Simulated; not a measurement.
Be3+, 1 electrons, occupied as 1s0.75 2p0.25 (fractional occupations, a model configuration). Calculated with a radial shooting solver on a logarithmic mesh with Libxc functionals: non-relativistic Kohn-Sham, BLYP, spin-polarised, spherical densities, point nucleus; open shells are filled with parallel spins first.

Radial electron density D(r) = 4 pi r^2 rho(r):

```
   r/bohr * D(r) (the largest magnitude, 1.63, reaches the edge; | marks zero)
  0.03287 |     *
  0.03983 |       *
  0.04826 |          *
  0.05848 |             *
  0.07085 |                  *
  0.08585 |                        *
    0.104 |                              *
    0.126 |                                     *
   0.1527 |                                            *
   0.1851 |                                                  *
   0.2242 |                                                      *
   0.2739 |                                                      *
   0.3318 |                                                  *
   0.4021 |                                          *
   0.4872 |                                *
   0.5903 |                      *
   0.7153 |              *
   0.8667 |         *
     1.05 |      *
    1.272 |     *
    1.542 |    *
    1.868 |  *
    2.263 | *
    2.743 |*
    3.323 *
    4.026 *
```

D(r) has 1 maximum, at r = 0.249 bohr.

Cost: the run behind this needed 0.04 s on one thread (processor not recorded).
